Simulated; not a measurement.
Pr+, 58 electrons, occupied as [Xe] 4f3 6s1 (the NIST ground configuration). Calculated with a radial shooting solver on a logarithmic mesh with Libxc functionals: scalar-relativistic Kohn-Sham, exchange-only B88, spin-polarised, spherical densities, finite nucleus; open shells are filled with parallel spins first (spin-orbit coupling, left out, can overturn this in heavy ions); Fermi nuclear charge, rms radius 4.8919 fm.

Local quantities along the radius. ELF = 1/(1 + alpha^2) is the electron localisation function; alpha = (tau - tau_W)/tau_unif compares the Pauli kinetic energy density with that of the uniform gas (summed over spins). tau is taken from the large components.

| r (bohr) | ELF | alpha |
|---|---|---|
| 0.0008514 | 0.999 | 0.02390 |
| 0.001154 | 0.999 | 0.02400 |
| 0.001564 | 0.999 | 0.02480 |
| 0.002137 | 0.999 | 0.02662 |
| 0.002896 | 0.999 | 0.02985 |
| 0.003924 | 0.999 | 0.03539 |
| 0.005318 | 0.998 | 0.04505 |
| 0.007266 | 0.996 | 0.06341 |
| 0.009847 | 0.990 | 0.09945 |
| 0.01335 | 0.969 | 0.1797 |
| 0.01809 | 0.876 | 0.3768 |
| 0.02451 | 0.587 | 0.8391 |
| 0.03349 | 0.332 | 1.419 |
| 0.04539 | 0.429 | 1.155 |
| 0.06151 | 0.691 | 0.6685 |
| 0.08336 | 0.723 | 0.6187 |
| 0.1139 | 0.430 | 1.152 |
| 0.1543 | 0.389 | 1.254 |
| 0.2092 | 0.708 | 0.6423 |
| 0.2835 | 0.674 | 0.6950 |
| 0.3842 | 0.210 | 1.939 |
| 0.5249 | 0.603 | 0.8109 |
| 0.7114 | 0.717 | 0.6278 |
| 0.9641 | 0.362 | 1.329 |
| 1.307 | 0.409 | 1.202 |
| 1.785 | 0.686 | 0.6772 |
| 2.419 | 0.402 | 1.218 |
| 3.279 | 0.165 | 2.247 |
| 4.443 | 0.583 | 0.8451 |
| 6.022 | 0.828 | 0.4554 |
| 8.227 | 0.508 | 0.9837 |
| 11.15 | 0.016 | 7.948 |

On this mesh the ELF has minima near r = 0.033, 0.13, 0.38, 1.1, 3.3 bohr, which separate the shells, and maxima near 0.072 (0.75), 0.24 (0.76), 0.61 (0.74), 1.8 (0.69), 6.0 (0.83).

Run time: the run behind this needed 0.34 s of wall time on one thread of Arm Neoverse N1. The host was shared, so the time is rough.
